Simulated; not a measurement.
Values are calculated unless marked as measured or tabulated.
Kinetic energies: the exact non-interacting value of the Kohn-Sham orbitals and orbital-free approximations, as 100 (|E| - |E exact|)/|E exact|, negative where the magnitude is too small. Species: Ce4+ [Xe]; Bh [Rn] 5f14 6d5 7s2; Tl2+ [Xe] 4f14 5d10 6s1; Yb [Xe] 4f14 6s2. Level of theory: non-relativistic Kohn-Sham, exchange-only B88, spin-polarised, spherical densities, point nucleus (a radial shooting solver on a logarithmic mesh with Libxc functionals). Every spin shell is full or empty, so the densities are truly spherical. Functionals are evaluated on that one density, not self-consistently.

| functional | Ce4+ | Bh | Tl2+ | Yb |
|---|---|---|---|---|
| exact (hartree) | 8564.23 | 36734.5 | 18961.2 | 13392.3 |
| Thomas-Fermi | -5.12 | -4.19 | -4.60 | -4.89 |
| TF + vW | +34.50 | +27.90 | +30.66 | +32.19 |
| TF + vW/9 | -0.72 | -0.62 | -0.68 | -0.77 |
| TF + vW/5 | +2.80 | +2.23 | +2.45 | +2.52 |
| APBEK | +0.06 | +0.06 | +0.05 | -0.02 |
| revAPBEK | +0.22 | +0.17 | +0.18 | +0.13 |
| Perdew 92 | -0.71 | -0.62 | -0.67 | -0.76 |
| PG1 | +14.17 | +11.10 | +12.34 | +13.02 |
| DePristo-Kress | -0.17 | -0.19 | -0.20 | -0.26 |
| Ernzerhof | -0.47 | -0.45 | -0.47 | -0.55 |

Cost: 4 timed runs behind this took 0.3 to 0.51 s of wall time each, on one thread (processor not recorded).
